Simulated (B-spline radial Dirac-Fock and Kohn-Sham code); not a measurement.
# The N7-O45O45 Auger spectrum of Pa⁸⁺

System: Pa⁸⁺, [Xe] 4f14 5d10 6s2 6p3.

Level of theory: Dirac-Fock ΔSCF + Breit + QED; an atomic code on a B-spline grid. The two-hole levels come from diagonalising the Coulomb interaction among the jj configurations; intensities are independent-particle Coulomb rates. Kinetic energies are from the vacuum level. Electron correlation is not included. Open outer shells are spectators and are not coupled to the holes.

| kinetic energy (eV) | J | leading jj holes (weight) | leading LS term (weight) | intensity (%) |
| --- | --- | --- | --- | --- |
| 25.11 | 0 | O4O4 (0.95) | ¹S0 (0.62) | 6.2 |
| 30.58 | 2 | O4O4 (0.97) | ³F2 (0.52) | 2.5 |
| 36.18 | 4 | O4O5 (0.98) | ¹G4 (0.90) | 41.8 |
| 36.68 | 1 | O4O5 (1.00) | ³P1 (1.00) | 2.9 |
| 37.62 | 2 | O4O5 (0.97) | ³P2 (0.51) | 5.5 |
| 39.54 | 3 | O4O5 (1.00) | ³F3 (1.00) | 5.6 |
| 41.20 | 0 | O5O5 (0.95) | ³P0 (0.62) | 6.6 |
| 45.00 | 2 | O5O5 (0.99) | ¹D2 (0.49) | 12.9 |
| 46.89 | 4 | O5O5 (0.98) | ³F4 (0.90) | 15.9 |

The strongest line, by its leading LS label ¹G4, lies at 36.18 eV. The mean weight of the leading component is 0.98 in jj and 0.73 in LS coupling, so jj labels describe these levels better.

Values without a named source are computed, but for edge energies of neutral atoms, which are taken from tables.
